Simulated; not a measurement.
Results of a calculation; reference values are marked as such.
Problem. Ionisation of Sg3+, [Rn] 5f14 6d3, to Sg4+, [Rn] 5f14 6d2, under several functionals. Scalar-relativistic Kohn-Sham, spin-polarised, spherical densities, finite nucleus; open shells are filled with parallel spins first (spin-orbit coupling, left out, can overturn this in heavy ions); a radial shooting solver on a logarithmic mesh with Libxc functionals. Known Delta-SCF values: XLYP 35.237 eV; BLYP 35.221 eV; LDA (Slater exchange, Perdew-Wang correlation) 35.666 eV. What does exchange-only LDA give, and what is its highest occupied eigenvalue?

Solution. 34.509 eV by Delta-SCF; the 6d eigenvalue is -29.188 eV. NIST: 35.5 eV (semi-empirical).

Cost: 18 timed runs behind this needed 0.46 to 0.72 s of wall time each (median 0.56 s), on one thread (processor not recorded).
